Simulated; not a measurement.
The numbers below are computed, except where a source is named.
Species: Ho3+. Configuration: [Kr] 4d10 4f10 5s2 5p5 5d1 (not the ground configuration). Code: a radial shooting solver on a logarithmic mesh with Libxc functionals. Model: Dirac Kohn-Sham, PBE, spin-unpolarised, spherical densities, finite nucleus; open shells fill j = l - 1/2 first; Fermi nuclear charge, rms radius 5.2022 fm.

Normalised radial functions P(r) = r R(r) (large component), r in bohr:

r	5s1/2	5p3/2	4f7/2
0.002391	0.0940	0.0038	0.0000
0.003189	0.1135	0.0064	0.0000
0.004253	0.1339	0.0108	0.0000
0.005718	0.1533	0.0182	0.0000
0.007626	0.1664	0.0298	0.0000
0.01017	0.1675	0.0478	0.0000
0.01357	0.1479	0.0742	0.0001
0.01809	0.0984	0.1105	0.0003
0.02433	0.0109	0.1566	0.0010
0.03245	-0.1030	0.2017	0.0028
0.04328	-0.2151	0.2280	0.0076
0.05772	-0.2676	0.2053	0.0193
0.0776	-0.1887	0.0987	0.0475
0.1035	0.0366	-0.0846	0.1060
0.138	0.3012	-0.2719	0.2168
0.1841	0.3750	-0.3161	0.3988
0.2456	0.0900	-0.1024	0.6478
0.3302	-0.3959	0.2866	0.9198
0.4404	-0.5555	0.4911	1.1037
0.5873	-0.1094	0.2454	1.1213
0.7834	0.6218	-0.3343	0.9716
1.053	1.0498	-0.8444	0.7210
1.405	0.9177	-0.9424	0.4665
1.874	0.5054	-0.6799	0.2556
2.499	0.1735	-0.3270	0.1135
3.333	0.0343	-0.0997	0.0380
4.481	0.0031	-0.0161	0.0081
5.977	0.0001	-0.0012	0.0010

5s1/2: eigenvalue -82.194 eV, 4 radial nodes at r = 0.0251, 0.0996, 0.260, 0.614 bohr, <r> = 1.25 bohr, 90 % of the charge inside 1.79 bohr. 5p3/2: eigenvalue -54.769 eV, 3 radial nodes at r = 0.0916, 0.267, 0.670 bohr, <r> = 1.47 bohr, 90 % of the charge inside 2.14 bohr. 4f7/2: eigenvalue -37.068 eV, 0 radial nodes, <r> = 0.785 bohr, 90 % of the charge inside 1.34 bohr.

The run behind this took 0.13 s of wall time on one thread (processor not recorded).
